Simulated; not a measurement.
Results of a calculation; reference values are marked as such.
Pb, configuration [Xe] 4f14 5d10 6s1.75 6p2.25 (fractional occupations, a model configuration).

Level of theory: non-relativistic Kohn-Sham, PBE, spin-polarised, spherical densities, point nucleus; open shells are filled with parallel spins first (spin-orbit coupling, left out, can overturn this in heavy ions); relativity is left out, which matters for an element this heavy (a radial shooting solver on a logarithmic mesh with Libxc functionals).

Energy parts (Ry):
| part | energy |
|---|---|
| total | -39055.3928 |
| kinetic | 39046.3199 |
| electron-nucleus | -92940.2053 |
| Hartree | 15564.1843 |
| exchange-correlation | -725.6917 |

Orbitals (lengths in bohr, moments of r in powers of bohr; <r^-3> diverges for s and p1/2; r(max) is where P^2 peaks):
| orbital | occ. | eigenvalue (Ry) | <r^-3> | r(max) | <r^2> |
|---|---|---|---|---|---|
| 1s up | 1 | -5806.078 | - | 0.01225 | 0.0004552 |
| 1s down | 1 | -5806.077 | - | 0.01225 | 0.0004552 |
| 2s up | 1 | -978.2043 | - | 0.06651 | 0.007058 |
| 2s down | 1 | -978.2038 | - | 0.06651 | 0.007058 |
| 2p up | 3 | -941.9850 | 19610 | 0.05156 | 0.005201 |
| 2p down | 3 | -941.9839 | 19610 | 0.05156 | 0.005201 |
| 3s up | 1 | -233.1751 | - | 0.1813 | 0.04340 |
| 3s down | 1 | -233.1742 | - | 0.1813 | 0.04340 |
| 3p up | 3 | -215.9435 | 4312 | 0.1703 | 0.03987 |
| 3p down | 3 | -215.9424 | 4312 | 0.1703 | 0.03987 |
| 3d up | 5 | -183.7841 | 772.5 | 0.1335 | 0.03057 |
| 3d down | 5 | -183.7831 | 772.5 | 0.1335 | 0.03057 |
| 4s up | 1 | -51.60494 | - | 0.4021 | 0.2049 |
| 4s down | 1 | -51.60312 | - | 0.4021 | 0.2049 |
| 4p up | 3 | -44.04100 | 1039 | 0.4006 | 0.2090 |
| 4p down | 3 | -44.03904 | 1039 | 0.4006 | 0.2090 |
| 4d up | 5 | -30.07855 | 166.1 | 0.3915 | 0.2166 |
| 4d down | 5 | -30.07647 | 166.1 | 0.3915 | 0.2166 |
| 4f up | 7 | -11.16801 | 38.02 | 0.3452 | 0.2351 |
| 4f down | 7 | -11.16568 | 38.03 | 0.3452 | 0.2351 |
| 5s up | 1 | -8.42308 | - | 0.8750 | 1.009 |
| 5s down | 1 | -8.41785 | - | 0.8752 | 1.009 |
| 5p up | 3 | -5.89092 | 192.3 | 0.9203 | 1.171 |
| 5p down | 3 | -5.88485 | 192.4 | 0.9204 | 1.169 |
| 5d up | 5 | -1.81420 | 20.32 | 1.064 | 1.913 |
| 5d down | 5 | -1.79668 | 20.56 | 1.063 | 1.876 |
| 6s up | 1 | -0.74554 | - | 2.243 | 7.799 |
| 6s down | 0.75 | -0.64122 | - | 2.206 | 7.728 |
| 6p up | 2.25 | -0.31837 | 13.02 | 2.740 | 12.87 |
| 6p down | 0 | -0.20987 | 12.85 | 2.722 | 13.72 |

The highest occupied level is 6p up at -4.332 eV. The spin density at the nucleus is 5.157 e/bohr^3 (1s -0.041, 2s 0.018, 3s 0.021, 4s -0.007, 5s 0.015, 6s 5.150). Spin moment in Bohr magnetons: 2.5. The electron density at the nucleus is 3.963e+05 e/bohr^3. Summed over all electrons, <r^2> = 78.33 bohr^2, which gives a Langevin (diamagnetic) susceptibility term of -62 x 10^-6 cm^3/mol. The density falls to 0.001 e/bohr^3 at r = 4.89 bohr.

The calculation behind this took 0.3 s on one thread (processor not recorded).
